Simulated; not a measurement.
Ideal-gas functions of AlBH$_{4}$O$_{2}$ (`B[O][AlH][OH]`) at 298.15 K and 1 bar, from a frequency run at PBE0-D4/def2-TZVP.

Molar mass 73.82 g/mol, point group Cs (symmetry number 1), electronic degeneracy 1, moments of inertia 24.089, 159.662, 179.327 u Å². Harmonic wavenumbers (cm⁻¹, unscaled): 83, 92, 147, 255, 357, 497, 589, 639, 712, 894, 1009, 1059, 1247, 1462, 2014, 2518, 2592, 3968.

Use S(trans) = R[1.5 ln M + 2.5 ln T − 1.1517]; rotational temperatures θ = 24.2544 K / I; S(rot) = R[ln(√π/σ · √(T³/θAθBθC)) + 1.5]; for each mode x = 1.438777 ν̃/T, S = R[x/(eˣ − 1) − ln(1 − e⁻ˣ)] and H = RT x/(eˣ − 1); 1 cm⁻¹ = 0.0119627 kJ/mol; R = 8.31446 J/(mol·K).

**Question.** By hand: the entropy, in J/(mol·K).

**Answer.** Translation 162.5. Rotation: θ = 1.0069, 0.1519, 0.1353 K, giving 104.4. Vibration, mode by mode: 15.98, 15.13, 11.34, 7.10, 4.75, 2.79, 1.96, 1.62, 1.22, 0.60, 0.38, 0.31, 0.14, 0.06, 0.01, 0.00, 0.00, 0.00, in all 63.4. Electronic 0.0. Sum 330.3 J/(mol·K).

**Question.** By hand: H − E and G − E in kJ/mol, counted from the electronic energy.

**Answer.** Zero-point energy ½ × 20134 × 0.0119627 = 120.4; thermal vibration 9.9; translation, rotation and pV give 4 RT = 9.9. H − E = 140.2 kJ/mol, and G − E = 140.2 − 298.15 × 330.3/1000 = 41.7 kJ/mol.

Vibration gives 19 % of the entropy, 42.5 J/(mol·K) of it from the modes under 150 cm⁻¹: soft modes count most, and the harmonic formula is weakest for them. The sum counts one conformer and one mirror image; others add a mixing term.

Wall times of runs on this molecule (8 atoms): PBE0-D4/def2-TZVP relaxation, 27 s; PBE0-D4/def2-TZVP vibrational analysis, 2.4 min. They ran on 2 threads of Intel Xeon Platinum 8259CL. The hosts were shared, so the times are rough. The program was a development build.
